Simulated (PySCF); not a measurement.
C₆H₇F₃.
Structure used (GFN2-xTB), in Å, numbered top down from 1:
```
atom  x, y, z in Å
C1     2.321   -1.392    0.048
C2     1.351   -0.548   -0.087
C3     0.388    0.317   -0.216
C4     0.531    1.753    0.205
C5    -0.958   -0.092   -0.776
C6    -1.890   -0.548    0.332
F7    -2.145    0.413    1.234
F8    -3.086   -0.931   -0.151
F9    -1.406   -1.594    1.016
H10    2.440   -1.977    0.946
H11    3.051   -1.551   -0.731
H12   -0.226    2.006    0.945
H13    0.400    2.409   -0.655
H14    1.514    1.926    0.633
H15   -1.437    0.748   -1.284
H16   -0.858   -0.929   -1.470
```

Computed, not measured: PBE0/def2-SVPD in PySCF (dipole) on a GFN2-xTB geometry, gas phase.

Masses are those of the commonest isotopes; rigid-rotor values at the optimised geometry. The values belong to one conformer with, in the numbering `[CH2:1]=[C:2]=[C:3]([CH3:4])[CH2:5][C:6]([F:7])([F:8])[F:9]`, C2–C3–C5–C6 90°.

(1) Give the principal moments of inertia and the rotational constants in cm⁻¹.

(2) What kind of rotor is it?

(3) What does the inertial defect say?

(4) Predict some low-J microwave lines.

(5) Estimate the classical rotational partition function at 10 K, 100 K and 200 K.

Answers

(1) Ia = 195.97, Ib = 458.00, Ic = 547.06 u·Å²; 505379 MHz·u·Å²/I gives 2579, 1103 and 923.8 MHz, that is A = 0.08602, B = 0.03681, C = 0.03081 cm⁻¹.

(2) An asymmetric top: κ = (2 × 1103 − 2579 − 923.8)/(2579 − 923.8) = -0.78.

(3) Not planar: Δ = Ic − Ia − Ib = -106.91 u·Å². For a rigid frame Δ = −2 Σ m c², so Σ m c² = 53.45 u·Å² lies off the ab plane: 8.48 from hydrogen and 44.97 from heavier atoms. The atom farthest from that plane is 1.73 Å away.

(4) The dipole components are |μa| = 1.89 D, |μb| = 0.82 D, |μc| = 1.24 D. The squared components, which scale the intensities, stand as 1.00 : 0.19 : 0.43 (a : b : c). Some of the stronger lines:

```
type  branch         J(Ka,Kc)   MHz  lower level (cm⁻¹)
   a       Q  2(1,1) ← 2(1,2)   539               0.246
   c       Q  2(1,2) ← 2(0,2)  1311               0.202
   c       Q  1(1,1) ← 1(0,1)  1475               0.068
   b       Q  1(1,0) ← 1(0,1)  1655               0.068
   b       Q  2(1,1) ← 2(0,2)  1850               0.202
   a       R  1(0,1) ← 0(0,0)  2027               0.000
   b       R  2(0,2) ← 1(1,1)  2564               0.117
   b       R  1(1,1) ← 0(0,0)  3503               0.000
   c       R  1(1,0) ← 0(0,0)  3682               0.000
   a       R  2(1,2) ← 1(1,1)  3875               0.117
   a       R  2(0,2) ← 1(0,1)  4039               0.068
   a       R  2(1,1) ← 1(1,0)  4234               0.123
   c       Q  2(2,1) ← 2(1,1)  4426               0.264
   b       Q  2(2,0) ← 2(1,1)  4442               0.264
   b       Q  2(2,1) ← 2(1,2)  4965               0.246
   b       R  2(1,2) ← 1(0,1)  5350               0.068
   c       R  2(1,1) ← 1(0,1)  5889               0.068
   b       R  2(2,1) ← 1(1,0)  8661               0.123
   c       R  2(2,0) ← 1(1,0)  8676               0.123
   c       R  2(2,1) ← 1(1,1)  8840               0.117
   b       R  2(2,0) ← 1(1,1)  8856               0.117
```

(5) Point group C1, symmetry number σ = 1; q = (√π/σ)·√((kT/h)³/(ABC)), k/h = 20836.6 MHz/K: 3290 at 10 K, 104000 at 100 K, 294000 at 200 K.

Not checked by GFN2-xTB frequencies. Zero-point vibration and centrifugal distortion are left out. A rigid rotor knows nothing of internal rotation, which can split or shift real lines.

Time and hardware: the TDDFT PBE0/def2-SVPD run behind this (16 atoms in its input) took 57 s of wall time on one thread of Intel Xeon Platinum 8488C, with a peak memory of 0.93 GiB. The host was shared with other jobs, which can slow a run.
